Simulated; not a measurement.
Saddle point of CH5AlBrF, singlet (CH₃AlBrF ([CH3][Al]([F])[Br]) + H₂ → CH₄AlF ([CH3][AlH][F]) + HBr (still joined by a long Al–Br bond); bonds formed: Al1–H6, Br2–H5; bonds broken: H5–H6; bonds weakened to dative contacts: Al1–Br2), PBE0-D4/def2-TZVP structure:

Al1  (-0.647, -0.030, -0.352)
Br2  (0.381, 2.512, -0.586)
C3  (0.479, -0.920, 0.944)
F4  (-2.251, 0.257, -0.072)
H5  (0.187, 1.453, -1.630)
H6  (-0.258, 0.042, -1.930)
H7  (1.535, -0.845, 0.675)
H8  (0.348, -0.486, 1.939)
H9  (0.226, -1.983, 1.013)
(Å)

Energies are electronic, without zero-point energy. Barriers and step energies count from the start structure reached by relaxing down the imaginary mode; all methods use the PBE0-D4 structures, on which another method's saddle can fall below an end. Basis: def2-TZVPP, with def2-QZVPP for the basis limit; cores frozen in the correlated methods. Filled d shells of the heavier atoms are correlated. The def2 sets are not built for correlating such inner shells, so the correlated values are less sure here. B3LYP uses VWN-RPA correlation. Extrapolation: Hartree–Fock as exp(−7.88 √X), correlation as X^−2.97.

| method | barrier (eV) | step energy (eV) |
| --- | --- | --- |
| SPW92 | 1.160 | 1.190 |
| PBE-D4 | 1.333 | 1.279 |
| BLYP-D4 | 1.409 | 1.282 |
| r2SCAN-D4 | 1.459 | 1.365 |
| B97M-V | 1.395 | 1.189 |
| PBE0-D4 | 1.439 | 1.309 |
| B3LYP-D4 | 1.484 | 1.302 |
| r2SCAN0-D4 | 1.526 | 1.373 |
| BHLYP-D4 | 1.604 | 1.331 |
| CAM-B3LYP-D4 | 1.506 | 1.272 |
| wB97X-V | 1.545 | 1.288 |
| wB97M-V | 1.551 | 1.303 |
| B2PLYP | 1.545 | 1.330 |
| PBE-QIDH | ? | 1.353 |
| RPA on PBE | ? | 1.204 |
| HF | ? | 1.365 |
| MP2 | 1.608 | 1.381 |
| CCSD | 1.581 | 1.288 |
| CCSD(T) | 1.549 | 1.295 |

Fill in the withheld barriers. (Judge from chemistry; the value comes from the calculation.)

The calculation gives: RPA on PBE 1.490; PBE-QIDH 1.552; HF 1.823 eV. Each is the energy of the saddle less that of the start structure, by the same method.

For comparison, the barrier by CCSD(T) at an estimated basis limit (MP2 extrapolated from triple and quadruple zeta, plus CCSD(T) − MP2 in triple zeta) is 1.584 eV.

T1 diagnostic: at most 0.010.

Labels in which every atom is bracketed show which atoms are joined, not bond orders.

For scale, one of the runs: CCSD(T)/def2-TZVPP, 222 basis functions, launched by `dft run in.yaml --threads 4 --pin off --events-out ev --progress --plain --max-ram 9574MiB`. Hardware: 4 CPU threads of an AMD EPYC 9R45, shared host. Wall time 41 s; peak host memory 3.5 GiB.
